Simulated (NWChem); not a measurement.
# C2H9BS; SMILES of its parts B.CSC

```xyz
13

B      0.2875     1.7911     0.0000
H     -0.1580     2.2901    -1.0212
H      1.4950     1.5966     0.0000
H     -0.1580     2.2901     1.0212
C      0.2687    -0.8122    -1.3840
S     -0.5210     0.0239     0.0000
C      0.2687    -0.8122     1.3840
H      1.3595    -0.6958    -1.3143
H     -0.0201    -1.8721    -1.4006
H     -0.0914    -0.3161    -2.2949
H      1.3595    -0.6958     1.3143
H     -0.0914    -0.3161     2.2949
H     -0.0201    -1.8721     1.4006
```
Atoms are numbered in this order, from 1.

Computed with NWChem. Pople sets run with spherical d functions. All runs use the structure optimised with PBE0/def2-SVP. Level PBE0/6-31G*: energy and gradient; each run changes one setting, and changes count from the defaults (medium grid, exact Coulomb integrals, symmetry on).

```json
[
 {"setting": "defaults", "size of the energy change (μHa)": "< 10", "largest change of a gradient component (μHa/bohr)": "< 30", "time, defaults = 1 (rough)": "about 1"},
 {"setting": "symmetry off", "size of the energy change (μHa)": "< 10", "largest change of a gradient component (μHa/bohr)": "other frame", "time, defaults = 1 (rough)": "3"},
 {"setting": "tight SCF thresholds and tolerances", "size of the energy change (μHa)": "< 10", "largest change of a gradient component (μHa/bohr)": "< 30", "time, defaults = 1 (rough)": "2"},
 {"setting": "coarse grid", "size of the energy change (μHa)": "20", "largest change of a gradient component (μHa/bohr)": "90", "time, defaults = 1 (rough)": "about 1"}
]
```
